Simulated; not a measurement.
Pm0.5+, 60.5 electrons, occupied as [Xe] 4f5 6s1.5 (fractional occupations, a model configuration).

All-electron calculation, Dirac Kohn-Sham, LDA (Slater exchange, Perdew-Wang correlation), spin-unpolarised, spherical densities, point nucleus; open shells are shared between the two j in proportion to 2j + 1. Program: a radial shooting solver on a logarithmic mesh with Libxc functionals.

Energy parts (eV):
part                      energy
total                 -272657.46
kinetic                294790.21
electron-nucleus      -667166.30
Hartree                105772.41
exchange-correlation    -6053.79

Orbitals (lengths in bohr, moments of r in powers of bohr; <r^-3> diverges for s and p1/2; r(90%) holds 90 % of the orbital's charge):
| orbital | occ. | eigenvalue (eV) | <r^-3> | <r> | r(90%) | <r^2> | small-component weight |
|---|---|---|---|---|---|---|---|
| 1s1/2 | 2 | -44939.85 | - | 0.02319 | 0.0419 | 0.0007326 | 5.12e-02 |
| 2s1/2 | 2 | -7306.803 | - | 0.09852 | 0.153 | 0.01151 | 1.12e-02 |
| 2p1/2 | 2 | -6922.167 | - | 0.08247 | 0.136 | 0.008396 | 1.13e-02 |
| 2p3/2 | 4 | -6362.603 | 8403 | 0.08899 | 0.144 | 0.009643 | 1.05e-02 |
| 3s1/2 | 2 | -1595.078 | - | 0.2605 | 0.383 | 0.07764 | 3.50e-03 |
| 3p1/2 | 2 | -1429.875 | - | 0.2500 | 0.376 | 0.07267 | 3.44e-03 |
| 3p3/2 | 4 | -1317.412 | 1739 | 0.2626 | 0.393 | 0.07998 | 3.23e-03 |
| 3d3/2 | 4 | -1029.330 | 289.2 | 0.2340 | 0.366 | 0.06455 | 3.12e-03 |
| 3d5/2 | 6 | -1004.932 | 260.1 | 0.2379 | 0.371 | 0.06660 | 3.06e-03 |
| 4s1/2 | 2 | -318.9788 | - | 0.5932 | 0.853 | 0.3975 | 1.10e-03 |
| 4p1/2 | 2 | -256.1505 | - | 0.6082 | 0.886 | 0.4213 | 1.03e-03 |
| 4p3/2 | 4 | -231.4484 | 382.6 | 0.6372 | 0.928 | 0.4621 | 9.55e-04 |
| 4d3/2 | 4 | -127.9616 | 53.23 | 0.6828 | 1.03 | 0.5416 | 7.99e-04 |
| 4d5/2 | 6 | -123.5731 | 47.28 | 0.6932 | 1.04 | 0.5580 | 7.79e-04 |
| 5s1/2 | 2 | -44.8565 | - | 1.440 | 2.08 | 2.334 | 2.33e-04 |
| 5p1/2 | 2 | -27.9997 | - | 1.628 | 2.39 | 3.016 | 1.82e-04 |
| 5p3/2 | 4 | -24.6782 | 50.65 | 1.725 | 2.54 | 3.388 | 1.63e-04 |
| 6s1/2 | 1.5 | -6.0454 | - | 4.098 | 5.98 | 18.93 | 2.89e-05 |
| 4f5/2 | 2.14286 | -5.5052 | 5.635 | 1.048 | 1.85 | 1.534 | 4.05e-04 |
| 4f7/2 | 2.85714 | -5.0328 | 5.425 | 1.069 | 1.90 | 1.611 | 3.97e-04 |

The highest occupied level is 4f7/2 at -5.033 eV. The density falls to 0.001 e/bohr^3 at r = 4.95 bohr.

Run on one thread of a shared host, so times are rough (Intel(R) Xeon(R) Platinum 8259CL CPU @ 2.50GHz): 0.28 s of CPU time, 0.28 s wall, 14 iterations on 2695 mesh points.
